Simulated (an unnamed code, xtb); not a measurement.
One start relaxed at several levels (xtb for GFN2-xTB, else the unnamed code in def2-TZVP; correlated levels with the program's default frozen cores; the unnamed code runs restricted): CH5NSi2 (intended: SMILES [SiH3]C1=N[SiH2]1), H7 moved onto C2.

```xyz
9

Si     0.1381    -1.3439     1.1794
C      0.2819     0.2531     0.2754
N      0.8278     1.5345     0.2127
Si    -0.1767     1.1587    -1.0697
H      1.4683    -1.9588     1.2988
H     -0.7558    -2.2449     0.4371
H     -0.6530     0.5440     0.8190
H     -1.5974     1.5010    -0.9062
H      0.4668     0.5562    -2.2464
```
Charge 0, spin multiplicity 1.

MP2 started from a stationary point reached with PBE0/def2-TZVP. Bonds are judged by distance (1.2 times the sum of covalent radii, 1.32 for bridging hydrogen, 1.5 where pieces are held stiffly; atoms across a flat four-ring of two O, N, S or halogen bridges, and doubly bridged s-block atoms, are not joined).

```
level     first stationary point  lowering from it (kcal/mol)    final structure  point group  C–N bonds (Å)  C–Si bonds (Å)  N–Si bonds (Å)  lowest mode (cm⁻¹)  rough cost (core-s, shared machine)
--------  ----------------------  ---------------------------  -----------------  -----------  -------------  --------------  --------------  ------------------  -----------------------------------
GFN2-xTB                 minimum                          0.0   [SiH2]=CN=[SiH2]           Cs          1.359           1.771           1.612                 125                                    -
PBE                      minimum                          0.0  C1=N[SiH2][SiH2]1           Cs          1.296           1.931           1.811                 135                                  300
PBE0                     minimum                          0.0  C1=N[SiH2][SiH2]1           Cs          1.284           1.919           1.791                 159                                  500
MP2                      minimum                          0.0  C1=N[SiH2][SiH2]1           Cs          1.302           1.919           1.800                 151       700 (from a pre-relaxed start)
```

GFN2-xTB: The intended structure (SMILES [SiH3]C1=N[SiH2]1) lies 14.3 kcal/mol higher at this level.
PBE: The intended structure (SMILES [SiH3]C1=N[SiH2]1) lies 14.4 kcal/mol higher at this level.
PBE0: The intended structure (SMILES [SiH3]C1=N[SiH2]1) lies 15.8 kcal/mol higher at this level.
MP2: The intended structure (SMILES [SiH3]C1=N[SiH2]1) lies 12.1 kcal/mol higher at this level.
